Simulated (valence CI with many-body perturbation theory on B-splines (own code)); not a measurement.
Results of a calculation; reference values are marked as such.
**Fr80+: magnetic and hyperfine properties of the levels**

Level of theory: relativistic CI+MBPT: five valence electrons over a frozen Dirac-Fock core [He], radial functions for each j: 11 s, 11 p, 10 d, 8 f, 5 g, 2 h, with the one-electron correlation potential Σ1 (screened to all orders), the two-electron term Σ2, the three-electron term Σ3, Breit, model QED; selected single and double excitations, second order for the rest, scaled by the run's own slope (own B-spline code, finite nucleus).

The last digits are not significant, and no measured levels were compared; by estimate large intervals hold to a few tenths of a per cent, small ones and those within an open d or f shell to about a per cent. Among the levels kept, up to 7900 cm⁻¹ of a level comes from second order outside the variational space, and about a tenth of that is noise between levels of different J, which matters for small intervals.

A/g_I is the dipole constant over the nuclear g factor μ/I (μ in nuclear magnetons, uniformly magnetised nucleus), B/Q the quadrupole constant per barn. Both hold the static response of the core; the bare values leave it out. Large factors of s and p1/2 electrons are usually good to 5 to 10 %; those of open d and f shells near neutrality can be off by tens of per cent, and small factors of p3/2, d and f electrons come from cancelling terms and can be off by a factor of two or in sign, in half-filled shells by more. B is blank for J = 1/2, where it vanishes, and for nearly pure S terms. Energies count from the lowest level.

Levels are named by their leading jj configuration (3d3/2^4 stands for four electrons in 3d with j = 3/2), which in mixed levels can hold well under half, so a name can repeat and another be missing. Letters in brackets count levels of one name in rising energy.

| Level | E (eV) | g | A/g_I (MHz) | A/g_I bare | B/Q (MHz/b) | B/Q bare |
| --- | --- | --- | --- | --- | --- | --- |
| (2s^2 2p1/2^2 2p3/2) J=3/2 | 0 | 1.291 | 1400000 | 1430000 | 2840000 | 2840000 |
| (2s^2 2p1/2 2p3/2^2) J=3/2 | 2997 | 1.421 | -1750000 | -1710000 | 97700 | 97800 |
| (2s^2 2p1/2 2p3/2^2) J=5/2 | 3019 | 1.145 | 4600000 | 4610000 | -6760 | -6770 |
| (2s^2 2p1/2 2p3/2^2) J=1/2 | 3089 | 0.592 | 1.73e+07 | 1.72e+07 |  |  |
| (2s 2p1/2^2 2p3/2^2) J=5/2 | 3450 | 1.420 | 1.13e+07 | 1.12e+07 | 233000 | 233000 |
| (2s 2p1/2^2 2p3/2^2) J=1/2 | 3584 | 1.954 | 5.07e+07 | 5.02e+07 |  |  |
| (2s 2p1/2^2 2p3/2^2) J=3/2 | 3585 | 1.155 | -8490000 | -8330000 | -197000 | -198000 |
| (2s^2 2p3/2^3) J=3/2 | 6096 | 1.276 | 1440000 | 1460000 | -2950000 | -2950000 |
| (2s 2p1/2 2p3/2^3) J=3/2 [a] | 6484 | 1.579 | 1.14e+07 | 1.13e+07 | -2250000 | -2260000 |
| (2s 2p1/2 2p3/2^3) J=5/2 | 6527 | 1.268 | 1.45e+07 | 1.44e+07 | -3120000 | -3130000 |
| (2s 2p1/2 2p3/2^3) J=1/2 | 6617 | 1.319 | -2.04e+07 | -2.01e+07 |  |  |
| (2s 2p1/2 2p3/2^3) J=3/2 [b] | 6622 | 0.981 | 140000 | 218000 | -1020000 | -1020000 |
| (2p1/2^2 2p3/2^3) J=3/2 | 7122 | 1.284 | 1350000 | 1410000 | -2880000 | -2880000 |
| (2s 2p3/2^4) J=1/2 | 9641 | 1.889 | 5.11e+07 | 5.06e+07 |  |  |
| (2p1/2 2p3/2^4) J=1/2 | 10158 | 0.592 | 1.74e+07 | 1.73e+07 |  |  |
| (2s^2 2p1/2^2 3s) J=1/2 | 12132 | 1.977 | 1.46e+07 | 1.45e+07 |  |  |
| (2s^2 2p1/2^2 3p1/2) J=1/2 | 12270 | 0.635 | 5200000 | 5180000 |  |  |
| (2s^2 2p1/2^2 3p3/2) J=3/2 | 13170 | 1.313 | 421000 | 432000 | 886000 | 887000 |
| (2s^2 2p1/2^2 3d3/2) J=3/2 | 13279 | 0.776 | 244000 | 244000 | 160000 | 161000 |
| (2s^2 2p1/2^2 3d5/2) J=5/2 | 13507 | 1.181 | 85100 | 85100 | 160000 | 161000 |
| (2s^2 2p1/2 2p3/2 3s) J=3/2 [a] | 15155 | 1.640 | 2550000 | 2550000 | 1850000 | 1850000 |
| (2s^2 2p1/2 2p3/2 3s) J=1/2 | 15167 | 1.281 | -8300000 | -8200000 |  |  |
| (2s^2 2p1/2 2p3/2 3s) J=5/2 | 15174 | 1.286 | 7280000 | 7260000 | 2810000 | 2810000 |
| (2s^2 2p1/2 2p3/2 3s) J=3/2 [b] | 15183 | 0.930 | 4210000 | 4240000 | 1620000 | 1620000 |
| (2s^2 2p1/2 2p3/2 3p1/2) J=1/2 | 15290 | 1.721 | -5160000 | -5090000 |  |  |
| (2s^2 2p1/2 2p3/2 3p1/2) J=3/2 [a] | 15296 | 1.109 | 3320000 | 3330000 | 572000 | 573000 |
| (2s^2 2p1/2 2p3/2 3p1/2) J=5/2 | 15308 | 1.021 | 5390000 | 5390000 | 2800000 | 2800000 |
| (2s^2 2p1/2 2p3/2 3p1/2) J=3/2 [b] | 15367 | 1.284 | 2190000 | 2220000 | 2850000 | 2850000 |
| (2s 2p1/2^2 2p3/2 3s) J=5/2 | 15558 | 1.564 | 1.39e+07 | 1.38e+07 | 2860000 | 2870000 |
| (2s 2p1/2^2 2p3/2 3s) J=3/2 [a] | 15595 | 1.395 | 1.56e+07 | 1.55e+07 | 1540000 | 1540000 |
| (2s 2p1/2^2 2p3/2 3s) J=1/2 | 15679 | 0.820 | -1.95e+07 | -1.92e+07 |  |  |
| (2s 2p1/2^2 2p3/2 3s) J=3/2 [b] | 15692 | 1.360 | -4450000 | -4350000 | 2050000 | 2050000 |
| (2s 2p1/2^2 2p3/2 3p1/2) J=5/2 | 15707 | 1.299 | 1.21e+07 | 1.20e+07 | 2820000 | 2830000 |
| (2s 2p1/2^2 2p3/2 3p1/2) J=3/2 [a] | 15708 | 1.626 | 1.56e+07 | 1.55e+07 | 1980000 | 1980000 |
| (2s 2p1/2^2 2p3/2 3p1/2) J=1/2 | 15816 | 1.258 | -1.64e+07 | -1.61e+07 |  |  |
| (2s 2p1/2^2 2p3/2 3p1/2) J=3/2 [b] | 15817 | 0.951 | -5690000 | -5580000 | 1580000 | 1580000 |
| (2s^2 2p1/2 2p3/2 3p3/2) J=5/2 [a] | 16179 | 1.396 | -1340000 | -1310000 | 3060000 | 3070000 |
| (2s^2 2p1/2 2p3/2 3p3/2) J=1/2 [a] | 16184 | 1.545 | -4610000 | -4570000 |  |  |
| (2s^2 2p1/2 2p3/2 3p3/2) J=3/2 [a] | 16189 | 1.094 | 5740000 | 5740000 | -1790000 | -1790000 |
| (2s^2 2p1/2 2p3/2 3p3/2) J=7/2 | 16195 | 1.199 | 3280000 | 3290000 | 3720000 | 3720000 |

Cost: the calculation behind this took 2.3 min of wall time on one thread of Arm Neoverse V1. The host was shared, so the time is rough.
